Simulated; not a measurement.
Exchange energies: the exact (Fock) value of the Kohn-Sham orbitals and density-functional approximations, in hartree. Species: Yb [Xe] 4f14 6s2; Rf3+ [Rn] 5f14 7s1. Calculated with a radial shooting solver on a logarithmic mesh with Libxc functionals: non-relativistic Kohn-Sham, exchange-only LDA, spin-polarised, spherical densities, point nucleus. Every spin shell is full or empty, so the densities are truly spherical. Functionals are evaluated on that one density, not self-consistently.

| functional | Yb | Rf3+ |
|---|---|---|
| exact | -275.620 | -527.100 |
| LDA | -265.19 | -509.46 |
| B88 | -276.60 | -527.50 |
| PBE | -275.44 | -525.50 |
| PBEsol | -271.14 | -518.73 |
| SOGGA | -271.12 | -518.70 |
| B86b | -276.45 | -527.11 |
| G96 | -277.65 | -529.75 |
| EV93 | -275.12 | -524.22 |
| SCAN | -276.44 | -527.10 |
| MS2 | -274.54 | -523.62 |
| Tao-Mo | -274.07 | -522.87 |
| TASK | -270.71 | -518.56 |
| MVS | -276.31 | -527.30 |

Cost: of two timed runs behind this, the shorter needed 0.42 s of wall time and the longer 0.49 s, on one thread (processor not recorded).
